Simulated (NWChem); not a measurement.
System: BH2OClF2; SMILES of its parts B(F)(Cl)F.O

```xyz
7

B      0.2675     0.2292     0.0037
F      0.7250     0.7537     1.1623
F      0.7649     0.7585    -1.1357
Cl    -0.0625    -1.5450    -0.0030
O     -1.3725     0.9867    -0.0278
H     -1.3480     1.6137    -0.7741
H     -1.4285     1.5206     0.7860
```
Atoms are numbered in this order, from 1.

Level: B3LYP/6-31G* (spherical d) (NWChem), optimised geometry, unscaled harmonic frequencies. 

```csv
frequency (cm⁻¹),IR intensity (km/mol)
76,68.3
223,23.3
260,5.6
265,49.0
345,1.8
401,16.9
539,183.7
596,302.1
731,58.3
747,5.7
1140,470.1
1341,286.3
1672,92.3
3668,59.3
3778,135.5
```

```yaml
zero_point_energy: 22.5 kcal/mol
thermal correction to the enthalpy at 298.15 K (with zero-point energy): 27.1 kcal/mol
heat capacity Cv: 20.4 cal/(mol K)
entropy at 298.15 K and 1 atm (symmetry number 1): 79.3 cal/(mol K)
dipole_moment: 4.98 D
```

Rigid rotor and harmonic oscillator; modes under 100 cm⁻¹ make the entropy uncertain.
